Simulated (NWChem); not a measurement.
System: Al2H2F4; SMILES of its parts [F][AlH][F].[F][AlH][F]

NWChem input:

```
start job
memory heap 200 mb stack 900 mb global 1100 mb
geometry units angstroms noautoz
  Al     0.000000     1.278319     0.000000
  Al     0.000000    -1.278319     0.000000
  H      0.000000     0.000000     1.173920
  F      1.443883     2.068626     0.000000
  F     -1.443883     2.068626     0.000000
  H      0.000000     0.000000    -1.173920
  F      1.443883    -2.068626     0.000000
  F     -1.443883    -2.068626     0.000000
end
basis spherical
  * library def2-svp
end
dft
  xc m06-2x
  iterations 150
  mulliken
end
task dft energy
```

NWChem printed, in part:

```
             Northwest Computational Chemistry Package (NWChem) 7.3.0
             --------------------------------------------------------

 D2H symmetry detected

                             Geometry "geometry" -> ""
                             -------------------------

 Output coordinates in angstroms (scale by  1.889725989 to convert to a.u.)

  No.       Tag          Charge          X              Y              Z
 ---- ---------------- ---------- -------------- -------------- --------------
    1 Al                  13.0000     0.00000000     1.27831900     0.00000000
    2 Al                  13.0000     0.00000000    -1.27831900     0.00000000
    3 H                    1.0000     0.00000000     0.00000000     1.17392000
    4 F                    9.0000     1.44388300     2.06862600     0.00000000
    5 F                    9.0000    -1.44388300     2.06862600     0.00000000
    6 H                    1.0000     0.00000000     0.00000000    -1.17392000
    7 F                    9.0000     1.44388300    -2.06862600     0.00000000
    8 F                    9.0000    -1.44388300    -2.06862600     0.00000000

 Effective nuclear repulsion energy (a.u.)     350.5497571563

      Symmetry information
      --------------------

 Group name             D2h
 Group number             26
 Group order               8
 No. of unique centers     3

                                 NWChem DFT Module
                                 -----------------

 Summary of "ao basis" -> "ao basis" (spherical)
 ------------------------------------------------------------------------------
       Tag                 Description            Shells   Functions and Types
 ---------------- ------------------------------  ------  ---------------------
 Al                         def2-svp                 8       18   4s3p1d
 H                          def2-svp                 3        5   2s1p
 F                          def2-svp                 6       14   3s2p1d

      Symmetry analysis of basis
      --------------------------

        ag         22
        au          5
        b1g        14
        b1u        11
        b2g         6
        b2u        20
        b3g         9
        b3u        15

            General Information
            -------------------
          SCF calculation type: DFT
          Wavefunction type:  closed shell.
          No. of atoms     :     8
          No. of electrons :    64
           Alpha electrons :    32
            Beta electrons :    32
          Charge           :     0
          Spin multiplicity:     1
          Use of symmetry is: on ; symmetry adaption is: on
          Maximum number of iterations: 150
          AO basis - number of functions:   102
                     number of shells:    46
          Convergence on energy requested:  1.00D-06
          Convergence on density requested:  1.00D-05
          Convergence on gradient requested:  5.00D-04

              XC Information
              --------------
                       M06-2X Method XC Functional
                     Hartree-Fock (Exact) Exchange  0.540
                        M06-2X Exchange Functional  1.000
                      M06-2X Correlation Potential  1.000

             Grid Information
             ----------------
          Grid used for XC integration:  medium
          Radial quadrature: Mura-Knowles
          Angular quadrature: Lebedev.
          Tag              B.-S. Rad. Rad. Pts. Rad. Cut. Ang. Pts.
          ---              ---------- --------- --------- ---------
          Al                  1.25       88          11.0       590
          H                   0.35       45           8.0       434
          F                   0.50       49          11.0       434
          Grid pruning is: on
          Number of quadrature shells:   182
          Spatial weights used:  Erf1

      Superposition of Atomic Density Guess
      -------------------------------------

 Sum of atomic energies:        -881.75143791

      Non-variational initial energy
      ------------------------------

 Total energy =    -882.383065
 1-e energy   =   -1928.593707
 2-e energy   =     695.660885
 HOMO         =      -0.398617
 LUMO         =      -0.070526

      Symmetry analysis of molecular orbitals - initial
      -------------------------------------------------

  Numbering of irreducible representations:

     1 ag          2 au          3 b1g         4 b1u         5 b2g
     6 b2u         7 b3g         8 b3u

  Orbital symmetries:

     1 b2u         2 ag          3 ag          4 b2u         5 b1g
     6 b3u         7 ag          8 b2u         9 b3u        10 b1g
    11 ag         12 b2u        13 b1u        14 b3g        15 ag
    16 b2u        17 b3u        18 b1g        19 ag         20 b2u
    21 b3u        22 b1g        23 ag         24 b1u        25 b2u
    26 b3g        27 b2g        28 au         29 b3u        30 b1g
    31 ag         32 b1u        33 b2u        34 b3u        35 ag
    36 b3g        37 b1u        38 ag         39 b2u        40 ag
    41 b1g        42 b2u

     ---------------------------------------------
      Total Density - Mulliken Population Analysis
     ---------------------------------------------

    Atom       Charge   Shell Charges
 -----------   ------   -------------------------------------------------------
    1 Al  13    11.52   2.00  1.99  0.57  0.06  5.93  0.52  0.23  0.22
    2 Al  13    11.52   2.00  1.99  0.57  0.06  5.93  0.52  0.23  0.22
    3 H    1     1.17   0.70  0.46  0.00
    4 F    9     9.66   1.99  1.15  0.79  3.56  2.17  0.00
    5 F    9     9.66   1.99  1.15  0.79  3.56  2.17  0.00
    6 H    1     1.17   0.70  0.46  0.00
    7 F    9     9.66   1.99  1.15  0.79  3.56  2.17  0.00
    8 F    9     9.66   1.99  1.15  0.79  3.56  2.17  0.00

   convergence    iter        energy       DeltaE   RMS-Dens  Diis-err
 ---------------- ----- ----------------- --------- --------- ---------
 d= 0,ls=0.0,diis     1   -884.9134233232 -1.24D+03  1.85D-02  1.62D+00
 d= 0,ls=0.0,diis     2   -884.8930868408  2.03D-02  8.41D-03  2.59D+00
 d= 0,ls=0.0,diis     3   -885.1069533691 -2.14D-01  6.71D-04  3.64D-03
 d= 0,ls=0.0,diis     4   -885.1073953646 -4.42D-04  1.16D-04  1.45D-04
 d= 0,ls=0.0,diis     5   -885.1074159433 -2.06D-05  1.84D-05  2.84D-06
 d= 0,ls=0.0,diis     6   -885.1074163892 -4.46D-07  3.13D-06  5.62D-08

         Total DFT energy =     -885.107416389172
      One electron energy =    -1931.732718060762
           Coulomb energy =      776.106881144153
    Exchange-Corr. energy =      -80.031336628880
 Nuclear repulsion energy =      350.549757156316

 Numeric. integr. density =       63.999999784338

                  Occupations of the irreducible representations
                  ----------------------------------------------

                     irrep           alpha         beta
                     --------     --------     --------
                     ag                8.0          8.0
                     au                1.0          1.0
                     b1g               5.0          5.0
                     b1u               3.0          3.0
                     b2g               1.0          1.0
                     b2u               7.0          7.0
                     b3g               2.0          2.0
                     b3u               5.0          5.0

                       DFT Final Molecular Orbital Analysis
                       ------------------------------------

 Vector   30  Occ=2.000000D+00  E=-5.065083D-01  Symmetry=b1g
              MO Center=  3.0D-14,  9.3D-13, -1.5D-16, r^2= 6.7D+00
   Bfn.  Coefficient  Atom+Function         Bfn.  Coefficient  Atom+Function
  ----- ------------  ---------------      ----- ------------  ---------------
    46      0.260616  4 F  py                60     -0.260616  5 F  py
    79      0.260616  7 F  py                93     -0.260616  8 F  py
    45     -0.201511  4 F  px                59     -0.201511  5 F  px
    78      0.201511  7 F  px                92      0.201511  8 F  px
    49     -0.193477  4 F  py                63      0.193477  5 F  py

 Vector   31  Occ=2.000000D+00  E=-5.054998D-01  Symmetry=ag
              MO Center=  2.1D-14,  1.0D-13, -1.3D-14, r^2= 5.6D+00
   Bfn.  Coefficient  Atom+Function         Bfn.  Coefficient  Atom+Function
  ----- ------------  ---------------      ----- ------------  ---------------
    46      0.287462  4 F  py                60      0.287462  5 F  py
    79     -0.287462  7 F  py                93     -0.287462  8 F  py
    49     -0.188759  4 F  py                63     -0.188759  5 F  py
    82      0.188759  7 F  py                96      0.188759  8 F  py
    37     -0.160118  3 H  s                 70     -0.160118  6 H  s

 Vector   32  Occ=2.000000D+00  E=-4.376305D-01  Symmetry=b1u
              MO Center=  2.8D-15,  2.2D-15,  1.5D-14, r^2= 2.8D+00
   Bfn.  Coefficient  Atom+Function         Bfn.  Coefficient  Atom+Function
  ----- ------------  ---------------      ----- ------------  ---------------
    37      0.335792  3 H  s                 70     -0.335792  6 H  s
    38      0.303082  3 H  s                 71     -0.303082  6 H  s
    47      0.138097  4 F  pz                61      0.138097  5 F  pz
    80      0.138097  7 F  pz                94      0.138097  8 F  pz
    10      0.125013  1 Al pz                28      0.125013  2 Al pz

 Vector   33  Occ=0.000000D+00  E=-3.472418D-02  Symmetry=b2u
              MO Center= -2.8D-15, -1.4D-14, -1.2D-15, r^2= 5.3D+00
   Bfn.  Coefficient  Atom+Function         Bfn.  Coefficient  Atom+Function
  ----- ------------  ---------------      ----- ------------  ---------------
     4      1.138823  1 Al s                 22     -1.138823  2 Al s
     3      0.336111  1 Al s                 21     -0.336111  2 Al s
    12     -0.291935  1 Al py                30     -0.291935  2 Al py
     2      0.243602  1 Al s                 20     -0.243602  2 Al s
    44     -0.174846  4 F  s                 58     -0.174846  5 F  s

 Vector   34  Occ=0.000000D+00  E= 4.581038D-03  Symmetry=b3u
              MO Center= -1.4D-14, -1.0D-14, -5.5D-16, r^2= 4.6D+00
   Bfn.  Coefficient  Atom+Function         Bfn.  Coefficient  Atom+Function
  ----- ------------  ---------------      ----- ------------  ---------------
    11      0.565745  1 Al px                29      0.565745  2 Al px
    44     -0.192050  4 F  s                 58      0.192050  5 F  s
    77     -0.192050  7 F  s                 91      0.192050  8 F  s
    14     -0.168571  1 Al d -2              32      0.168571  2 Al d -2
     8      0.121376  1 Al px                26      0.121376  2 Al px

 Vector   35  Occ=0.000000D+00  E= 2.400011D-02  Symmetry=b3g
              MO Center= -1.5D-16, -8.0D-17,  1.2D-15, r^2= 5.9D+00
   Bfn.  Coefficient  Atom+Function         Bfn.  Coefficient  Atom+Function
  ----- ------------  ---------------      ----- ------------  ---------------
    13      0.713021  1 Al pz                31     -0.713021  2 Al pz
    10      0.299796  1 Al pz                28     -0.299796  2 Al pz
     7     -0.146135  1 Al pz                25      0.146135  2 Al pz
    50     -0.141767  4 F  pz                64     -0.141767  5 F  pz
    83      0.141767  7 F  pz                97      0.141767  8 F  pz

     ---------------------------------------------
      Total Density - Mulliken Population Analysis
     ---------------------------------------------

    Atom       Charge   Shell Charges
 -----------   ------   -------------------------------------------------------
    1 Al  13    11.98   2.00  1.98  0.64 -0.07  5.93  0.82  0.28  0.41
    2 Al  13    11.98   2.00  1.98  0.64 -0.07  5.93  0.82  0.28  0.41
    3 H    1     1.24   0.78  0.45  0.01
    4 F    9     9.39   1.99  1.11  0.82  3.34  2.13  0.00
    5 F    9     9.39   1.99  1.11  0.82  3.34  2.13  0.00
    6 H    1     1.24   0.78  0.45  0.01
    7 F    9     9.39   1.99  1.11  0.82  3.34  2.13  0.00
    8 F    9     9.39   1.99  1.11  0.82  3.34  2.13  0.00

     -------------------------------------------
      Total Density - Lowdin Population Analysis
     -------------------------------------------

    Atom       Charge   Shell Charges
 -----------   ------   -------------------------------------------------------
    1 Al  13    12.50   2.00  1.92  0.43  0.16  5.82  0.93  0.56  0.69
    2 Al  13    12.50   2.00  1.92  0.43  0.16  5.82  0.93  0.56  0.69
    3 H    1     1.07   0.65  0.41  0.01
    4 F    9     9.21   1.98  1.00  0.76  3.21  2.26  0.00
    5 F    9     9.21   1.98  1.00  0.76  3.21  2.26  0.00
    6 H    1     1.07   0.65  0.41  0.01
    7 F    9     9.21   1.98  1.00  0.76  3.21  2.26  0.00
    8 F    9     9.21   1.98  1.00  0.76  3.21  2.26  0.00

     Multipole analysis of the density
     ---------------------------------

     L   x y z        total         alpha         beta         nuclear
     -   - - -        -----         -----         ----         -------
     0   0 0 0     -0.000000    -32.000000    -32.000000     64.000000

     1   1 0 0      0.000000      0.000000      0.000000      0.000000
     1   0 1 0      0.000000      0.000000      0.000000      0.000000
     1   0 0 1     -0.000000     -0.000000     -0.000000      0.000000

     2   2 0 0    -40.867031   -154.442582   -154.442582    268.018134
     2   1 1 0      0.000000      0.000000      0.000000      0.000000
     2   1 0 1      0.000000      0.000000      0.000000      0.000000
     2   0 2 0    -39.883733   -370.867273   -370.867273    701.850813
     2   0 1 1      0.000000      0.000000      0.000000      0.000000
     2   0 0 2    -29.045316    -19.443900    -19.443900      9.842483
```

Level: M06-2X/def2-SVP. The geometry was optimised at B3LYP/6-31G* (spherical d).
